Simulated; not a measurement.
C₂H₅ISi, SMILES `C=C[SiH2]I` from Hartree–Fock to CCSD(T)

| atom | x (Å) | y (Å) | z (Å) |
| --- | --- | --- | --- |
| C1 | 1.2995 | -0.5568 | -0.7334 |
| C2 | 0.5504 | -0.3809 | 0.3520 |
| Si3 | -0.9537 | 0.6940 | 0.3357 |
| I4 | -2.9498 | -0.6519 | 0.7911 |
| H5 | 2.1868 | -1.1835 | -0.7270 |
| H6 | 1.0566 | -0.0813 | -1.6796 |
| H7 | 0.8301 | -0.8860 | 1.2742 |
| H8 | -0.9094 | 1.7351 | 1.3905 |
| H9 | -1.1106 | 1.3113 | -1.0034 |

Charge 0, multiplicity 1. Correlated methods include outer-core shells of I, which these sets cover unevenly. I: def2 effective core potential. All single points use the PBE0-D4/def2-TZVP geometry. It is one conformer, not always the lowest. Frozen core, restricted reference.

| basis | HF (Eh) | MP2 corr. |
| --- | --- | --- |
| def2-SVP | -664.10314 | -0.48081 |
| def2-TZVPP | -664.30467 | -0.94206 |
| def2-QZVPP | -664.31842 | -1.14342 |

Question: Estimate the CCSD correlation energy and the (T) correction in each basis where they were run (hartree).

Answer: 
```csv
basis,CCSD corr.,(T)
def2-SVP,-0.52773,-0.01687
def2-TZVPP,-0.94739,-0.03141
```

Wall-clock times of runs on this molecule (9 atoms): PBE0-D4/def2-SVP single point, 1.1 s; CCSD(T)/def2-SVP single point, 4.4 s; PBE0-D4/def2-TZVP relaxation, 30 s; CCSD(T)/def2-TZVPP single point, 2.1 min. They ran on 4 threads of Arm Neoverse V1 (where recorded). Some hosts were shared, and the program was a development build.
